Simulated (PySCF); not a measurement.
## Magnetisability: `InChI=1S/C6H7ClN2/c1-2-5-3-8-4-9-6(5)7/h3-4H,2H2,1H3`

Geometry (Å), atoms numbered from 1 in this order:
```xyz
16

C    -2.0856    0.4439   -0.5863
C    -1.3200   -0.5895    0.2440
C     0.1465   -0.3053    0.2009
C     1.0008   -0.9098   -0.7168
N     2.2946   -0.6417   -0.7951
C     2.7666    0.2470    0.0540
N     2.0656    0.8894    0.9714
C     0.7788    0.6177    1.0380
Cl   -0.1036    1.4695    2.2431
H    -3.1510    0.2315   -0.5570
H    -1.7542    0.4208   -1.6223
H    -1.9208    1.4436   -0.1924
H    -1.5048   -1.5887   -0.1544
H    -1.6683   -0.5519    1.2775
H     0.6259   -1.6442   -1.4188
H     3.8220    0.4766    0.0028
```

Computed with GIAO B97-2/pcSseg-1 magnetisability, rotational g tensor and spin-rotation constants, non-relativistic, gas phase in PySCF. Geometry: GFN2-xTB.

Q: What are the magnetisability and the molar susceptibility?

A: Isotropic -1392 × 10⁻³⁰ J/T², or -83.8 × 10⁻⁶ cm³/mol; principal values -1997, -1123, -1057 × 10⁻³⁰ J/T², anisotropy 908 × 10⁻³⁰ J/T² (root of half the summed squared differences of the principal values). The susceptibility is in cgs units.

Q: Split it along the inertial axes a, b, c into diamagnetic and paramagnetic parts about the centre of mass, with the quadrupole moment.

A: 
```
axis  χ (10⁻⁶ cm³/mol)  diamagnetic (10⁻⁶ cm³/mol)  paramagnetic (10⁻⁶ cm³/mol)  summed x² of all electrons (Å²)  quadrupole Θ (D Å)
   a             -68.6                      -751.9                        683.3                            197.6               -1.43
   b             -66.0                      -950.9                        884.8                            150.8               +0.96
   c            -116.9                     -1478.1                       1361.1                             26.5               +0.47
```
Anisotropies 2χaa − χbb − χcc = +45.8 and 2χbb − χaa − χcc = +53.4 × 10⁻⁶ cm³/mol. Θ is traceless in Buckingham's convention.

Q: And the rotational g tensor?

A: 
```
axis  rotational constant (GHz)        g  nuclear part  electronic part
   a                     1.8526  -0.0326        0.5622          -0.5948
   b                     1.3957  -0.0271        0.5531          -0.5802
   c                     0.8526  +0.0039        0.5491          -0.5452
```
Asymmetric top; isotopes 12C, 35Cl, 1H, 14N; no vibrational averaging.

Cost: a run of the PySCF calculation behind this (16 atoms in its input) needed 70 s of wall time on one thread of Arm Neoverse N1, with a peak memory of 0.9 GiB. The host was shared, so the time is rough.
